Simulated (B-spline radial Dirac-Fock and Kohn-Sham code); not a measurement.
## Magnetic form factor of the 4f shell of Np⁴¹⁺

System: the Np⁴¹⁺ ion in the configuration [Kr] 4d10 4f6.

Level of theory: Dirac-Fock densities; an atomic code on a B-spline grid. ⟨j_K⟩ is the integral of the 4f radial density with the spherical Bessel function j_K(4πsr), s = sin θ/λ.

```
s (Å⁻¹)    ⟨j0⟩    ⟨j2⟩    ⟨j4⟩    ⟨j6⟩
      0  1.0000  0.0000  0.0000  0.0000
   0.05  0.9980  0.0008  0.0000  0.0000
    0.1  0.9922  0.0031  0.0000  0.0000
   0.15  0.9824  0.0070  0.0000  0.0000
    0.2  0.9690  0.0123  0.0001  0.0000
   0.25  0.9520  0.0190  0.0001  0.0000
    0.3  0.9315  0.0270  0.0003  0.0000
   0.35  0.9079  0.0361  0.0005  0.0000
    0.4  0.8814  0.0462  0.0009  0.0000
   0.45  0.8522  0.0572  0.0014  0.0000
    0.5  0.8207  0.0688  0.0021  0.0000
    0.6  0.7519  0.0935  0.0041  0.0001
    0.7  0.6775  0.1189  0.0071  0.0003
    0.8  0.6001  0.1438  0.0113  0.0006
    0.9  0.5222  0.1668  0.0167  0.0010
      1  0.4460  0.1871  0.0233  0.0018
    1.1  0.3733  0.2039  0.0309  0.0029
    1.2  0.3055  0.2167  0.0394  0.0044
    1.4  0.1884  0.2300  0.0581  0.0087
    1.6  0.0985  0.2277  0.0769  0.0150
```

Radial moments of the shell: ⟨r²⟩ = 0.1068, ⟨r⁴⟩ = 0.01826, ⟨r⁶⟩ = 0.004589 in powers of bohr.

Values without a named source are computed, but for edge energies of neutral atoms, which are taken from tables.
